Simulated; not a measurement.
All-electron atom: Md4+ in [Hg] 5f11 6p5.5 7p0.5 (fractional occupations, a model configuration). Calculated with a radial shooting solver on a logarithmic mesh with Libxc functionals: Dirac Kohn-Sham, PBE, spin-unpolarised, spherical densities, finite nucleus; open shells fill j = l - 1/2 first; Fermi nuclear charge, rms radius 5.89 fm (estimated from 0.836 A^(1/3) + 0.57 fm).

Unscreened Slater integrals over Kohn-Sham orbitals (eV). Large and small components are both included. Empty in this configuration: 7p3/2.

| integral | value |
|---|---|
| F0(7p1/2,7p1/2) | 8.1121 |
| F0(7p1/2,5f7/2) | 10.302 |
| G4(7p1/2,5f7/2) | 0.56168 |
| F0(7p1/2,5f5/2) | 10.326 |
| G2(7p1/2,5f5/2) | 0.59558 |
| F0(7p1/2,6p3/2) | 9.7895 |
| G2(7p1/2,6p3/2) | 0.91780 |
| F0(7p1/2,7p3/2) | 7.5960 |
| G2(7p1/2,7p3/2) | 3.8820 |
| F0(5f7/2,5f7/2) | 24.479 |
| F2(5f7/2,5f7/2) | 12.251 |
| F4(5f7/2,5f7/2) | 8.0398 |
| F6(5f7/2,5f7/2) | 5.9190 |
| F0(5f7/2,5f5/2) | 24.784 |
| F2(5f7/2,5f5/2) | 12.405 |
| F4(5f7/2,5f5/2) | 8.1440 |
| G2(5f7/2,5f5/2) | 12.383 |
| G4(5f7/2,5f5/2) | 8.1319 |
| G6(5f7/2,5f5/2) | 5.9889 |
| F0(5f7/2,6p3/2) | 18.346 |
| F2(5f7/2,6p3/2) | 7.7439 |
| G2(5f7/2,6p3/2) | 4.4940 |
| G4(5f7/2,6p3/2) | 3.4196 |
| F0(5f7/2,7p3/2) | 9.2760 |
| F2(5f7/2,7p3/2) | 1.8456 |
| G2(5f7/2,7p3/2) | 0.50096 |
| G4(5f7/2,7p3/2) | 0.45748 |
| F0(5f5/2,5f5/2) | 25.102 |
| F2(5f5/2,5f5/2) | 12.575 |
| F4(5f5/2,5f5/2) | 8.2617 |
| F0(5f5/2,6p3/2) | 18.455 |
| F2(5f5/2,6p3/2) | 7.6483 |
| G2(5f5/2,6p3/2) | 4.2710 |
| G4(5f5/2,6p3/2) | 3.2760 |
| F0(5f5/2,7p3/2) | 9.2957 |
| F2(5f5/2,7p3/2) | 1.8028 |
| G2(5f5/2,7p3/2) | 0.48653 |
| G4(5f5/2,7p3/2) | 0.44407 |
| F0(6p3/2,6p3/2) | 15.920 |
| F2(6p3/2,6p3/2) | 8.7674 |
| F0(6p3/2,7p3/2) | 8.8557 |
| F2(6p3/2,7p3/2) | 2.6834 |
| G0(6p3/2,7p3/2) | 0.49964 |
| G2(6p3/2,7p3/2) | 0.72018 |
| F0(7p3/2,7p3/2) | 7.2045 |
| F2(7p3/2,7p3/2) | 4.0027 |

The run behind this took 0.16 s on one thread (processor not recorded).
